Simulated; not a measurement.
`C[Se]CC=S` + H₂ → `C[SeH]` + `CC=S`  (hydrogenolysis of the Se–C bond)

Calculated with an electronic-structure code (gas phase, PBE0-D4/def2-TZVP geometries, no zero-point term in ΔE). CBS: MP2 limit from def2 TZ/QZ plus the TZ coupled-cluster correction, frozen cores. This one scheme is used for every species. Functionals use def2-TZVPP. For Se outer-core shells are correlated without core-valence functions, which leaves a few kJ/mol of doubt a bond. Scalar relativity is left out up to krypton. One conformer a species, not always the lowest.

CCSD(T)/CBS gives -44.5 kJ/mol.

(1) Another level gave -44.8 kJ/mol. Which?
A. SCS-MP2/def2-TZVPP
B. ωB97M-V/def2-TZVPP
C. PBE0/def2-TZVPP
D. PBE-D4/def2-TZVPP

Largest T1 diagnostic among the species: 0.016.

Results:

(1) A. SCS-MP2/def2-TZVPP -44.8, PBE-D4 -36.9, PBE0 -56.6, ωB97M-V -51.7 kJ/mol.

In def2-TZVPP, CCSD(T) changes the Hartree–Fock value by +40.7 kJ/mol (the triples alone add +9.5 kJ/mol) and MP2 changes it by +54.2 kJ/mol. From PBE to PBE0 (25 % exact exchange), in def2-TZVPP and without D4, ΔE moves by −8.2 kJ/mol.

CCSD(T)/CBS has its own doubt, a few kJ/mol and more with outer-core shells, so smaller differences from it don't rank the levels.

Wall times of runs on species here (2 to 11 atoms): PBE0-D4/def2-TZVPP single point (4 runs), 0.05 to 4.8 s each; PBE0-D4/def2-TZVP vibrational analysis (3 runs), 0.15 to 43 s each. They ran on 2 to 4 threads of Arm Neoverse V1 (where recorded). Some hosts were shared with other jobs. The program was a development build.
